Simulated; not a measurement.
Results of a calculation; reference values are marked as such.
All-electron atom: the fermium ion Fm3+ in [Rn] 5f11 (the NIST ground configuration). Code: a radial shooting solver on a logarithmic mesh with Libxc functionals. Model: scalar-relativistic Kohn-Sham, SCAN, spin-polarised, spherical densities, finite nucleus; open shells are filled with parallel spins first (spin-orbit coupling, left out, can overturn this in heavy ions); meta-GGA in the generalised Kohn-Sham scheme; Fermi nuclear charge, rms radius 5.89 fm (estimated from 0.836 A^(1/3) + 0.57 fm).

Normalised radial functions P(r) = r R(r), r in bohr:

```
   r/bohr * 5d down, o 6p down (the largest magnitude, 1.35, reaches the edge; | marks zero, & curves that meet)
 0.001394                             &
 0.001859                             &
   0.0025                             &
 0.003334                             &
 0.004483                             *o
 0.005979                             *o
 0.008039                             *o
  0.01072                             * o
  0.01441                             |* o
  0.01923                             | *o
  0.02585                             |  *o
  0.03448                             |  o *
  0.04635                             |o      *
  0.06182                           o |         *
  0.08312                         o   |          *
   0.1109                         o   |      *
    0.149                           * o
   0.1988                *            |    o
   0.2673              *              |     o
   0.3565                          * o|
   0.4793                    o        |               *
   0.6392                      o      |                          *
   0.8594                             |     o                *
    1.146                             |           *    o
    1.541                             |   *             o
    2.055                             |*          o
    2.763                             *    o
    3.686                             *o
    4.955                             &
```

5d down: eigenvalue -168.15 eV, 2 radial nodes at r = 0.140, 0.373 bohr, <r> = 0.741 bohr, 90 % of the charge inside 1.07 bohr. 6p down: eigenvalue -52.882 eV, 4 radial nodes at r = 0.0532, 0.151, 0.342, 0.759 bohr, <r> = 1.56 bohr, 90 % of the charge inside 2.24 bohr.

Timing: the calculation behind this needed 0.42 s (wall time) on one thread (processor not recorded).
